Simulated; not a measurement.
Polarisability of the einsteinium ion Es3+, [Rn] 5f10, at imaginary frequency. Calculated with a radial shooting solver on a logarithmic mesh with Libxc functionals: scalar-relativistic Kohn-Sham, LDA (Slater exchange, VWN5 correlation), spin-polarised, spherical densities, finite nucleus; open shells are filled with parallel spins first (spin-orbit coupling, left out, can overturn this in heavy ions); Fermi nuclear charge, rms radius 5.85 fm (estimated from 0.836 A^(1/3) + 0.57 fm). Response by self-consistent Sternheimer equations with the Hartree and adiabatic LDA kernel, the relativistic mass of each level held fixed and spin-orbit coupling left out.

w (hartree)  alpha1(iw) (bohr^3)
0.00266                    7.254
0.0143                     7.252
0.0360                     7.241
0.0697                     7.205
0.118                      7.117
0.186                      6.938
0.280                      6.625
0.413                      6.143
0.605                      5.471
0.892                      4.580
1.35                       3.480
2.12                       2.295
3.59                       1.245
6.94                      0.4961
17.5                      0.1134

Static values: alpha1 = 7.254 bohr^3 (1.075 angstrom^3; uncoupled 15.93). C6 = 51.42, triple-dipole C9 = 251.9 atomic units. One-pole (London) frequency 4 C6 / (3 alpha1^2) = 1.303 hartree, against 1.209 for minus the highest occupied eigenvalue.

Run time: the calculation behind this needed 4.8 s (wall time) on one thread (processor not recorded).
